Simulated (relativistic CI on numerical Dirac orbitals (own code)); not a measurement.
**Line list: Electric-dipole lines, Ds49+**

Calculated at this level of theory: Dirac-Coulomb-Breit CI, orbitals from a KLI potential per configuration, model QED, unscaled Slater integrals (own radial code, finite nucleus).

CI space (outside the closed core [Kr]): 4d10 4f14 5s, 4d10 4f14 5p, 4d10 4f14 5d, 4d10 4f13 5s2, 4d10 4f14 5f, 4d10 4f14 5g, 4d10 4f13 5s 5p, 4d9 4f14 5s2, 4d10 4f14 6s, 4d10 4f13 5s 5d, 4d10 4f14 6p, 4d10 4f13 5s 5f, 4d9 4f14 5s 5p, 4d10 4f14 6d, 4d10 4f13 5s 6s, 4d10 4f14 6f, 4d10 4f13 5s 5g. Double excitations out of closed p, d and f shells are left out; levels of such configurations are missing from the list, as are those of other unlisted configurations, and high levels can miss mixing partners.

| λ vac (Å) | Lower | Upper | A (s⁻¹) | E lower (10³ cm⁻¹) | E upper (10³ cm⁻¹) |
| --- | --- | --- | --- | --- | --- |
| 8.8234 | 4d10 4f14 5s 2S_1/2 [1] | 4d10 4f13 5s 5g 2P°_3/2 [219] | 3.27e+14 | 0.0 | 11333.5 |
| 8.8268 | 4d10 4f14 5s 2S_1/2 [1] | 4d10 4f13 5s 5g 2P°_1/2 [218] | 3.29e+14 | 0.0 | 11329.1 |
| 20.822 | 4d10 4f13 5s2 2F°_5/2 [5] | 4d9 4f14 5s2 2D_3/2 [82] | 8.58e+12 | 3304.7 | 8107.2 |
| 24.145 | 4d10 4f13 5s2 2F°_7/2 [4] | 4d9 4f14 5s2 2D_5/2 [35] | 5.91e+12 | 3030.9 | 7172.6 |
| 24.180 | 4d10 4f13 5s 5p 2G_7/2 [8] | 4d9 4f14 5s 5p 2F°_5/2 [80] | 5.10e+12 | 3876.9 | 8012.5 |
| 24.193 | 4d10 4f13 5s 5p 4D_7/2 [6] | 4d9 4f14 5s 5p 4D°_5/2 [78] | 5.87e+12 | 3811.1 | 7944.5 |
| 24.220 | 4d10 4f13 5s 5p 2G_9/2 [7] | 4d9 4f14 5s 5p 2F°_7/2 [79] | 4.97e+12 | 3875.0 | 8003.8 |
| 29.376 | 4d10 4f13 5s 5p 4D_7/2 [6] | 4d10 4f13 5s 5d 4F°_7/2 [38] | 3.20e+12 | 3811.1 | 7215.2 |
| 29.461 | 4d10 4f13 5s 5p 4D_7/2 [6] | 4d10 4f13 5s 5d 2H°_9/2 [36] | 2.82e+12 | 3811.1 | 7205.4 |
| 29.561 | 4d10 4f13 5s 5p 4G_5/2 [10] | 4d10 4f13 5s 5d 4H°_7/2 [44] | 3.77e+12 | 4086.9 | 7469.7 |
| 29.632 | 4d10 4f13 5s 5p 2G_7/2 [8] | 4d10 4f13 5s 5d 2G°_7/2 [42] | 2.57e+12 | 3876.9 | 7251.7 |
| 29.649 | 4d10 4f13 5s 5p 2G_9/2 [7] | 4d10 4f13 5s 5d 2G°_9/2 [41] | 2.21e+12 | 3875.0 | 7247.8 |
| 29.665 | 4d10 4f13 5s 5p 2G_7/2 [8] | 4d10 4f13 5s 5d 2G°_9/2 [41] | 2.40e+12 | 3876.9 | 7247.8 |
| 29.761 | 4d10 4f13 5s 5p 2D_5/2 [9] | 4d10 4f13 5s 5d 2F°_5/2 [40] | 3.54e+12 | 3878.5 | 7238.6 |
| 29.844 | 4d10 4f13 5s 5p 2G_7/2 [11] | 4d10 4f13 5s 5d 2H°_9/2 [49] | 4.76e+12 | 4150.7 | 7501.5 |
| 29.869 | 4d10 4f13 5s 5p 2G_9/2 [7] | 4d10 4f13 5s 5d 2H°_11/2 [39] | 4.79e+12 | 3875.0 | 7223.0 |
| 30.068 | 4d10 4f14 5p 2P°_1/2 [2] | 4d10 4f14 5d 2D_3/2 [14] | 4.49e+12 | 878.1 | 4203.8 |
| 33.986 | 4d10 4f13 5s2 2F°_7/2 [4] | 4d10 4f13 5s 5p 2F_7/2 [23] | 4.52e+12 | 3030.9 | 5973.4 |
| 34.005 | 4d10 4f13 5s2 2F°_5/2 [5] | 4d10 4f13 5s 5p 2F_5/2 [32] | 4.51e+12 | 3304.7 | 6245.5 |
| 34.222 | 4d10 4f13 5s2 2F°_5/2 [5] | 4d10 4f13 5s 5p 2G_7/2 [31] | 4.33e+12 | 3304.7 | 6226.8 |
| 34.258 | 4d10 4f13 5s2 2F°_7/2 [4] | 4d10 4f13 5s 5p 2G_9/2 [22] | 4.35e+12 | 3030.9 | 5950.0 |
| 34.370 | 4d10 4f13 5s2 2F°_7/2 [4] | 4d10 4f13 5s 5p 2D_5/2 [21] | 3.86e+12 | 3030.9 | 5940.5 |
| 34.398 | 4d10 4f13 5s2 2F°_5/2 [5] | 4d10 4f13 5s 5p 2D_3/2 [30] | 4.00e+12 | 3304.7 | 6211.8 |
| 34.810 | 4d10 4f14 5s 2S_1/2 [1] | 4d10 4f14 5p 2P°_3/2 [3] | 2.87e+12 | 0.0 | 2872.7 |
| 58.222 | 4d10 4f13 5s 5p 4F_9/2 [20] | 4d10 4f13 5s 5d 4G°_11/2 [55] | 8.15e+11 | 5852.8 | 7570.3 |
| 58.296 | 4d10 4f13 5s 5p 4G_11/2 [16] | 4d10 4f13 5s 5d 4H°_13/2 [52] | 9.97e+11 | 5820.6 | 7536.0 |
| 58.301 | 4d10 4f13 5s 5p 2G_9/2 [26] | 4d10 4f13 5s 5d 2H°_11/2 [69] | 9.95e+11 | 6110.2 | 7825.4 |
| 58.678 | 4d10 4f14 5d 2D_5/2 [15] | 4d10 4f14 5f 2F°_7/2 [33] | 1.09e+12 | 4545.8 | 6250.0 |
| 59.772 | 4d10 4f14 5p 2P°_3/2 [3] | 4d10 4f14 5d 2D_5/2 [15] | 9.35e+11 | 2872.7 | 4545.8 |
| 60.760 | 4d10 4f13 5s 5p 2G_9/2 [22] | 4d10 4f13 5s 5d 2H°_11/2 [59] | 7.80e+11 | 5950.0 | 7595.8 |

Terms are leading LS components. Brackets give the number of a level in order of energy, since labels repeat. The list gives strong lines, with weight on those to low levels, without lines whose two gauges differ by over a factor of 2.5. Levels whose partners in the same complex of configurations lie outside the list can be far off, and so can their lines. Rates are taken at the computed energies, electric ones in the length gauge.

At this charge energies of transitions that change n are usually good to better than 1 %, and those within a shell (Δn = 0) to a few per cent.

LS names give the leading component of a level, which can be under half, so a name can repeat, a term be missing and a line seem to break the LS rules.

The run behind this took 0.81 s of wall time on one thread of AMD EPYC 9R45 (Zen 5). The host was shared with other jobs, which can slow a run.
